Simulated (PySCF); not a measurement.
MgF, SMILES [F][Mg+], charge +1. Heavy atoms are numbered as in [Mg+:1][F:2].

Geometry optimised at PBE0-D3(BJ)/def2-TZVPD. The spin state was assumed, not searched.

Method: PBE/def2-TZVPD (PySCF).

Mulliken values depend strongly on the basis, most of all with diffuse functions as here. ESP charges are fitted to the potential on shells at 1.4 to 2.0 van der Waals radii. Atomic charges (e), one atom of each kind:

```json
[
 {"atom": "Mg1", "ESP fit": "1.62", "meta-Löwdin": "1.76", "Mulliken": "1.59", "IAO": "1.80"},
 {"atom": "F2", "ESP fit": "-0.62", "meta-Löwdin": "-0.76", "Mulliken": "-0.59", "IAO": "-0.80"}
]
```
